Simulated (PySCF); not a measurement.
What moves σ(N)?

GIAO PBE0/pcSseg-1 on GFN2-xTB geometries (PySCF, gas phase, non-relativistic):

```csv
SMILES,Hirshfeld charge (e) of N,σ(N) (ppm)
FC(F)(F)CN1[SiH2]CC[SiH2]1,-0.263,254.1
CCCN1[SiH2]CC[SiH2]1,-0.257,238.1
C=CN1[SiH2]CC[SiH2]1,-0.236,195.3
CC(C)N1[SiH2]CC[SiH2]1,-0.254,224.9
C1CC(N2[SiH2]CC[SiH2]2)C1,-0.260,221.7
CN1[SiH2]CC[SiH2]1,-0.262,258.3
O=CN1[SiH2]CC[SiH2]1,-0.231,141.7
```

(1) Fit σ(N) as a line in the Hirshfeld charge of N. How well does it hold?

(2) A further member, `C=CCN1[SiH2]CC[SiH2]1`, has x = -0.258. What does the line predict, and what does the calculation give?

Results:

(1) σ = -506.0 − 2879.4 x, with x in e; correlation -0.93, rms deviation 13.8 ppm, largest 21.8 ppm at `C=CN1[SiH2]CC[SiH2]1`. A charge says how many electrons sit at the atom, not how easily they circulate, so such a line holds only within like compounds.

(2) The line gives 236.9 ppm; the calculation 240.5 ppm, a difference of 3.6 ppm, within the usual scatter of the fit.

Cost: 8 timed runs behind this (PBE0/pcSseg-1 NMR shielding; inputs of 16 to 24 atoms) needed 22 to 78 s of wall time each (median 42 s), on one thread of Arm Neoverse V1 or Arm Neoverse V2. The hosts were shared with other jobs, which can slow a run.
